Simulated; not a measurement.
Two structures of CH$_{9}$NOSi, closed shell, reached by relaxing down either side of one saddle point (PBE0-D4/def2-TZVP). Energies are electronic, without zero-point energy. Basis: def2-TZVPP and def2-QZVPP; cores frozen in the correlated methods. Extrapolation: Hartree–Fock as exp(−7.88 √X), correlation as X^−2.97. First:

Si1  (-0.084, 1.386, 0.386)
N2  (-1.220, 0.320, 1.084)
H3  (1.285, 0.997, 0.788)
H4  (-0.312, 1.272, -1.079)
O5  (-0.165, 2.963, 0.862)
H6  (0.279, -1.773, -0.298)
C7  (0.958, -2.112, -1.080)
H8  (-2.080, 0.079, 0.622)
H9  (-1.240, 0.102, 2.066)
H10  (-0.976, 3.439, 0.676)
H11  (1.499, -2.995, -0.740)
H12  (1.669, -1.319, -1.310)
H13  (0.389, -2.359, -1.977)
(Å)

Second:

Si1  (0.989, 0.992, -0.543)
N2  (-1.364, -1.147, 1.532)
H3  (1.994, 0.995, 0.558)
H4  (1.465, 1.956, -1.579)
O5  (-0.486, 1.499, 0.034)
H6  (-1.280, -1.114, 2.540)
C7  (0.754, -0.709, -1.232)
H8  (-2.278, -1.530, 1.323)
H9  (-1.351, -0.191, 1.193)
H10  (-0.558, 2.422, 0.280)
H11  (0.339, -1.359, -0.457)
H12  (1.709, -1.120, -1.568)
H13  (0.068, -0.695, -2.082)
(Å)

(1) Which bonds change from the first to the second?

(2) Give the saddle point's structure and its height above each. (To be estimated.)

T1 diagnostic: at most 0.011.

Answers

(1) SiNH₅O ([NH2][SiH2][OH]) + CH₄ → CH₆OSi ([CH3][SiH2][OH]) + NH₃; bonds formed: Si1–C7, N2–H6; bonds broken: Si1–N2, H6–C7.

(2) Computed: 2.806 eV above the first and 2.226 eV above the second (CCSD(T) at an estimated basis limit (MP2 extrapolated from triple and quadruple zeta, plus CCSD(T) − MP2 in triple zeta)).
```
atom    x (Å)    y (Å)    z (Å)
 Si1   0.2477   0.7984   0.0561
  N2  -1.0467  -0.2738   0.8768
  H3   1.5447   0.6189   0.7410
  H4  -0.0542   1.0889  -1.3712
  O5  -0.1304   2.2937   0.7378
  H6  -0.3803  -1.0135   0.2387
  C7   0.7227  -1.2836  -0.8037
  H8  -1.9992  -0.1590   0.5538
  H9  -1.0246  -0.2954   1.8890
 H10  -0.6909   2.8649   0.2124
 H11   1.1537  -2.1108  -0.2224
 H12   1.5693  -0.8167  -1.3177
 H13   0.0882  -1.7120  -1.5905
```

Labels in which every atom is bracketed show which atoms are joined, not bond orders.

For scale, one of the runs: CCSD(T)/def2-TZVPP, 261 basis functions, launched by `dft run in.yaml --threads 4 --pin off --events-out ev --progress --plain --max-ram 9574MiB`. Hardware: 4 CPU threads of an Intel Xeon, shared host. Wall time 2.9 min; peak host memory 6.3 GiB.
